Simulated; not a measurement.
Au, configuration [Xe] 4f14 5d10 6s1. All-electron calculation, scalar-relativistic Kohn-Sham, exchange-only B88, spin-polarised, spherical densities, point nucleus; open shells are filled with parallel spins first (spin-orbit coupling, left out, can overturn this in heavy ions). Program: a radial shooting solver on a logarithmic mesh with Libxc functionals.

Unscreened Slater integrals over Kohn-Sham orbitals (cm^-1). They are taken over the spin-up orbitals.

| integral | value |
|---|---|
| F0(6s,6s) | 68366 |
| F0(6s,5d) | 82072 |
| G2(6s,5d) | 20287 |
| F0(6s,5p) | 87057 |
| G1(6s,5p) | 5297.5 |
| F0(6s,4f) | 91002 |
| G3(6s,4f) | 1922.8 |
| F0(5d,5d) | 121960 |
| F2(5d,5d) | 61000 |
| F4(5d,5d) | 39716 |
| F0(5d,5p) | 144240 |
| F2(5d,5p) | 68411 |
| G1(5d,5p) | 80899 |
| G3(5d,5p) | 49729 |
| F0(5d,4f) | 162440 |
| F2(5d,4f) | 35346 |
| F4(5d,4f) | 16102 |
| G1(5d,4f) | 11059 |
| G3(5d,4f) | 10470 |
| G5(5d,4f) | 8392.4 |
| F0(5p,5p) | 184010 |
| F2(5p,5p) | 98928 |
| F0(5p,4f) | 227320 |
| F2(5p,4f) | 70220 |
| G2(5p,4f) | 26435 |
| G4(5p,4f) | 22430 |
| F0(4f,4f) | 402570 |
| F2(4f,4f) | 199990 |
| F4(4f,4f) | 127370 |
| F6(4f,4f) | 92191 |

Timing: the run behind this took 0.43 s (wall time) on one thread (processor not recorded).
